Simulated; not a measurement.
Gas-phase electronic energies from the program, PBE0-D4/def2-TZVP geometries. CCSD(T)/CBS is the MP2 limit (def2-TZVPP, def2-QZVPP) plus CCSD(T) − MP2 in def2-TZVPP, frozen cores. DFT in def2-TZVPP. HSE06 is defined as in plane-wave codes. Each species was taken in one conformer, which may not be the lowest.

Reaction (formal exchange of groups at the Si–Cl bond): `C[Si](F)(S)Cl` + `CC1(F)CO1` → `C[Si](C)(F)S` + `FC1(Cl)CO1`

`C[Si](F)(S)Cl`:

```xyz
9

C     0.228   -0.655   -0.970
Si   -0.031   -0.022    0.741
F    -1.402   -0.627    1.281
S    -0.051    2.088    0.914
Cl    1.453   -0.649    1.993
H     0.228   -1.747   -0.968
H    -0.572   -0.310   -1.629
H     1.182   -0.303   -1.367
H    -1.033    2.225    0.005
```

`CC1(F)CO1`:

Z-matrix (Å, degrees):
```
C
C 1 1.490
H 1 1.092 2 109.4
H 1 1.089 2 110.0 3 -119.7
H 1 1.091 2 110.3 3 119.6
F 2 1.362 1 111.2 3 -60.9
C 2 1.453 1 126.5 3 147.1
O 2 1.381 1 118.7 3 73.5
H 7 1.086 2 118.4 1 151.7
H 7 1.087 2 120.6 1 -3.9
```

`C[Si](C)(F)S`:

Cartesian coordinates in Å:
```
C 0.536 1.534 -0.115
Si -0.579 0.078 0.157
C 0.348 -1.438 0.684
F -1.632 0.454 1.306
S -1.826 -0.300 -1.544
H 1.234 1.340 -0.934
H -0.046 2.422 -0.371
H 1.119 1.747 0.785
H 1.038 -1.763 -0.099
H -0.342 -2.259 0.888
H 0.931 -1.239 1.587
H -0.781 -0.575 -2.343
```

`FC1(Cl)CO1`:

Z-matrix (Å, degrees):
```
C
Cl 1 1.745
C 1 1.446 2 122.8
F 1 1.338 2 110.0 3 151.1
O 1 1.356 2 117.8 3 -73.5
H 3 1.085 1 118.6 2 151.9
H 3 1.085 1 119.8 2 -5.4
```

Question: Is it downhill or uphill in electronic energy at CCSD(T)/CBS, and by how much? (Best estimate.)

Answer: the program gave: Uphill: ΔE = +1.55 eV.

Question: What do these levels give: B97M-V, r2SCANh-D4, HSE06-D4, BHLYP-D4, ωB97M-V, PBE-QIDH, RPA@PBE/def2-TZVPP, CCSD(T)/def2-SVP, MP2/def2-TZVPP, CCSD/def2-TZVPP, HF/def2-QZVPP, CCSD/CBS(def2)? (Estimate.)

Answer: Computed: B97M-V 1.55, r2SCANh-D4 1.52, HSE06-D4 1.50, BHLYP-D4 1.60, ωB97M-V 1.52, PBE-QIDH 1.56, RPA@PBE/def2-TZVPP 1.47, CCSD(T)/def2-SVP 1.54, MP2/def2-TZVPP 1.56, CCSD/def2-TZVPP 1.55, HF/def2-QZVPP 1.68, CCSD/CBS(def2) 1.58 eV.

Largest T1 diagnostic among the species: 0.012.

From r2SCAN to r2SCAN0 (25 % exact exchange), in def2-TZVPP and without D4, ΔE moves by +0.05 eV. In def2-TZVPP, CCSD(T) changes the Hartree–Fock value by −0.15 eV (the triples alone add −0.03 eV) and MP2 changes it by −0.11 eV. Leaving LDA and LC-ωPBE aside and taking each functional with its dispersion term where it has one, the values, not all of them listed here, spread over 0.19 eV, from revPBE-D4 to BHLYP-D4.

Wall times of runs on species here (7 to 12 atoms): revPBE-D4/def2-TZVPP single point (4 runs), 1.4 to 3.3 s each; PBE0-D4/def2-TZVPP single point (4 runs), 1.9 to 7 s each; CCSD(T)/def2-SVP single point (4 runs), 3.7 to 6.5 s each; B97M-V/def2-TZVPP single point (4 runs), 6.5 to 13 s each; MP2/def2-QZVPP single point (4 runs), 16 to 30 s each; PBE0-D4/def2-TZVP vibrational analysis (4 runs), 97 s to 3.5 min each. They ran on 2 to 4 threads of Arm Neoverse V1 (where recorded). Some hosts were shared with other jobs. The program was a development build.
